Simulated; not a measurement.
Gas-phase reaction 2 R1 → P1, each structure at its B3LYP-D3(BJ)/def2-SVP stationary point, reached from a drawn start (curvature not checked).
R1, AlI3 (SMILES [I][Al]([I])[I]) (charge 0, multiplicity 1):
```xyz
4

Al     0.000     0.000     0.000
I      2.466    -0.010    -0.009
I     -1.225     2.141    -0.002
I     -1.242    -2.131     0.011
```
P1: Al2I6 (SMILES [I][Al-]1([I])[I+][Al-]([I])([I])[I+]1), charge 0, multiplicity 1.

P less R. No zero-point or thermal terms; no spin–orbit coupling.

Correlated levels freeze the cores. In cc and def2 sets filled d and f shells under p-block atoms count as core.

Programs: an electronic-structure code with Gaussian orbitals. All values are computed, each at the level named. Elements past Kr take the def2 small-core potentials, without spin–orbit coupling.

**Question.** What is the computed reaction energy (MP2/def2-SVP)?

**Answer.** -20.9 kcal/mol

**Question.** Predict the reaction energy from B3LYP/def2-TZVPP.

**Answer.** -12.5 kcal/mol

**Question.** Give the reaction energy at the level SCS-MP2/def2-QZVPP.

**Answer.** -23.6 kcal/mol
